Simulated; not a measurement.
Program: an electronic-structure code.

input.yaml

```yaml
crystal:
  periodic: [false, false, false]
  atoms:
    - { symbol: Si, position_ang: [-0.294203, 0.274889, 0.017467] }
    - { symbol: O, position_ang: [-0.187373, 0.278496, 1.663641] }
    - { symbol: H, position_ang: [-1.000359, 0.354995, 2.171835] }
    - { symbol: H, position_ang: [1.091291, 0.320519, -0.49972] }
    - { symbol: H, position_ang: [-1.150426, 1.386768, -0.478429] }
    - { symbol: F, position_ang: [-1.000592, -1.091968, -0.5045] }
    - { symbol: P, position_ang: [1.790742, -3.036619, 1.213707] }
    - { symbol: H, position_ang: [0.70052, -2.945511, 0.2973] }
    - { symbol: H, position_ang: [2.657776, -2.261878, 0.383915] }
    - { symbol: H, position_ang: [1.352925, -1.897191, 1.954584] }
basis:
  gaussian: { orbitals: def2-SVP }
hamiltonian:
  xc: pbe0
  dispersion: d4
neb:
  order_check: false
  images: 4
  f_tol: 0.03
  max_iterations: 8
  climbing: false
  final_atoms:
    - { symbol: Si, position_ang: [0.24259886, -0.43136107, -0.33362474] }
    - { symbol: O, position_ang: [0.17076994, 0.28979582, 2.29689284] }
    - { symbol: H, position_ang: [-0.58530857, -0.12351706, 2.73084091] }
    - { symbol: H, position_ang: [1.08332048, 0.78709074, -0.22648101] }
    - { symbol: H, position_ang: [-1.18118959, -0.24475142, 0.05158752] }
    - { symbol: F, position_ang: [0.21868754, -0.80476346, -1.92819199] }
    - { symbol: P, position_ang: [1.18534538, -2.17847558, 0.76504015] }
    - { symbol: H, position_ang: [0.04284786, -3.01966724, 0.59996273] }
    - { symbol: H, position_ang: [1.85356043, -2.6961884, -0.38401072] }
    - { symbol: H, position_ang: [0.92966866, -0.19566233, 2.6477843] }
  initial_path: idpp
  optimiser: quickmin
```

Command:

```bash
$ dft run input.yaml --threads 2 --pin off --max-ram 3072MiB --backend cpu --events-out ev --progress --plain --runs-dir out
```

Does this input run?

The input was rejected before any iteration.

```
Error: YAML parse error: error: line 37 column 14: unknown variant `quickmin`, expected one of quadratic_models, fire, lbfgs
  --> <input>:37:14
   |
35 |     - { symbol: H, position_ang: [0.92966866, -0.19566233, 2.6477843] }
36 |   initial_path: idpp
37 |   optimiser: quickmin
   |              ^ unknown variant `quickmin`, expected one of quadratic_models, fire, lbfgs
```

The PBE0-D4/def2-SVP path search behind this (10 atoms in its input) lasted 0.04 s of wall time on 2 threads of AMD EPYC (Zen 3). The host was shared, and the program was a development build.
